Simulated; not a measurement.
Dispersion coefficients C6 (hartree bohr^6) between ground-configuration atoms and ions, from the Casimir-Polder integral (3/pi) of alpha_A(iw) alpha_B(iw). Calculated with a radial shooting solver on a logarithmic mesh with Libxc functionals: non-relativistic Kohn-Sham, LDA (Slater exchange, Perdew-Wang correlation), spin-polarised, spherical densities, point nucleus; open shells are filled with parallel spins first (spin-orbit coupling, left out, can overturn this in heavy ions). Response by self-consistent Sternheimer equations with the Hartree and adiabatic LDA kernel. For heavy and open-shell atoms this level of theory can miss by tens of per cent.

C6       Db    Db+   Db2+   Db3+   Db4+   Db5+   Db6+
Db     1919
Db+    1261  845.4
Db2+  755.9  513.9  317.3
Db3+  252.3  183.2  121.1  59.00
Db4+  176.6  130.0  87.60  45.12  35.03
Db5+  130.2  96.93  66.33  35.65  28.02  22.65
Db6+  114.5  85.42  58.68  31.87  25.14  20.38  18.36

Static polarisabilities (bohr^3): Db ([Rn] 5f14 6d3 7s2) 128.4, Db+ ([Rn] 5f14 6d2 7s2) 72.24, Db2+ ([Rn] 5f14 6d2 7s1) 40.27, Db3+ ([Rn] 5f14 6d2) 8.767, Db4+ ([Rn] 5f14 6d1) 5.657, Db5+ ([Rn] 5f14) 3.931, Db6+ ([Rn] 5f13) 3.413. The combination rule 2 Ca Cb / ((alpha_b/alpha_a) Ca + (alpha_a/alpha_b) Cb) gives 754.7 for Db2+-Db, against 755.9 from the integral.

Time and hardware: 7 timed runs behind this took 2.2 to 2.8 s of wall time each (median 2.5 s), on one thread (processor not recorded).
